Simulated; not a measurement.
`BC1(C)C=N1` + `[SiH3]N[SiH2]Cl` → `BN([SiH3])[SiH2]Cl` + `CC1C=N1` at 298.15 K and 1 bar (ligand exchange at a B–C bond).

Isolated molecules relaxed with PBE0-D4/def2-TZVP; ΔE leaves out vibrations. CCSD(T)/CBS is the MP2 limit (def2-TZVPP, def2-QZVPP) plus CCSD(T) − MP2 in def2-TZVPP, frozen cores. Each species was taken in one conformer, which may not be the lowest.

```
             species  CCSD(T)/CBS energy (Eh)  H − E (kJ/mol)  S (J/(mol·K))
        `BC1(C)C=N1`               -197.16328           237.2          315.7
   `[SiH3]N[SiH2]Cl`              -1096.34659           180.1          353.5
`BN([SiH3])[SiH2]Cl`              -1121.76437           215.1          378.4
           `CC1C=N1`               -171.78490           206.6          279.3
```

H − E and S are ideal-gas, rigid-rotor, harmonic terms from PBE0-D4/def2-TZVP, for one conformer and one mirror image of each species. 1 Eh = 2625.50 kJ/mol, R = 8.31446 J/(mol·K).

**Question.** By hand: ΔE, ΔH, ΔS and ΔG.

**Answer.** ΔE = (-1121.76437) + (-171.78490) − (-197.16328) − (-1096.34659) = -0.03940 Eh = -103.4 kJ/mol. Δ(H − E) = 215.1 + 206.6 − 237.2 − 180.1 = 4.4, so ΔH = -99.0 kJ/mol. ΔS = 378.4 + 279.3 − 315.7 − 353.5 = -11.5 J/(mol·K). ΔG = -99.0 − 298.15 × (-11.5)/1000 = -95.6 kJ/mol.

**Question.** By hand: the equilibrium constant, and the temperature at which ΔG would vanish if ΔH and ΔS stayed fixed.

**Answer.** log₁₀ K = −ΔG/(RT ln 10) = 16.7. ΔG = 0 at ΔH/ΔS = 8609 K, far beyond where these terms or the molecules hold.

The number of gas molecules stays the same, so ΔS is small and ΔH decides. A doubt of 5 kJ/mol in ΔE shifts log₁₀ K by 0.9 here. Other conformers and mirror images would add mixing entropy, several J/(mol·K) or more a flexible species. Modes under 60 cm⁻¹, often nearly free rotors, make the harmonic entropy too high. These are equilibria of isolated gas molecules and say nothing of rates. Largest T1 diagnostic: 0.012 (customary marks: 0.02 for closed shells, 0.045 for open ones).

Wall-clock times of runs on species here (9 to 12 atoms): PBE0-D4/def2-TZVPP single point (4 runs), 2.6 to 3.4 s each; MP2/def2-QZVPP single point (4 runs), 19 to 32 s each; PBE0-D4/def2-TZVP relaxation (4 runs), 18 to 76 s each; CCSD(T)/def2-TZVPP single point (4 runs), 49 s to 8.7 min each; PBE0-D4/def2-TZVP vibrational analysis (4 runs), 97 s to 3.2 min each. They ran on 2 to 4 threads of Arm Neoverse V1 or Arm Neoverse V2 (where recorded). Some hosts were shared, and the program was a development build.
